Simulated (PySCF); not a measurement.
# MMg anions for M along the halogens

PBE0 with double-zeta basis sets in PySCF, for the lowest determinant that a PBE0 search found; no spin–orbit coupling. De refers to high-spin ground-configuration atoms (the charge goes to the atom of lower measured ionisation energy or higher electron affinity, which is not always the lowest computed limit). A positive dipole points towards Mg; it is taken about the centre of mass and depends on that origin.

```csv
M,basis,charged atom,state (unpaired electrons),Re (Å),ωe (cm⁻¹),De (eV),μ (D)
F,aug-cc-pVDZ,F−,singlet (closed shell),1.843,562,2.51,-3.28
Cl,aug-cc-pVDZ/aug-cc-pV(D+d)Z,Cl−,singlet (closed shell),2.420,290,1.24,-3.74
Br,aug-pcseg-1,Br−,singlet (closed shell),2.677,204,0.94,-4.95
I,aug-cc-pVDZ/aug-cc-pVDZ-PP,I−,singlet (closed shell),2.935,164,0.74,-5.59
At,aug-cc-pVDZ/aug-cc-pVDZ-PP,At−,singlet (closed shell),3.036,150,n/a,-6.09
```

The shortest bond is that of MgF⁻ (1.843 Å), the longest that of MgAt⁻ (3.036 Å).

The rows differ in basis set, which adds steps of its own.

Down a group the atoms grow and get heavier, so bonds lengthen and wavenumbers fall; this series shows no clear exception.

Spin–orbit coupling is left out. For an ion De counts to the pair picked by the measured ionisation energies or electron affinities, which need not be the lowest pair at this level. The highest Kohn–Sham level is positive in some of these anions. Much of that is self-interaction error, but it also means that the finite basis helps to hold the extra electron.
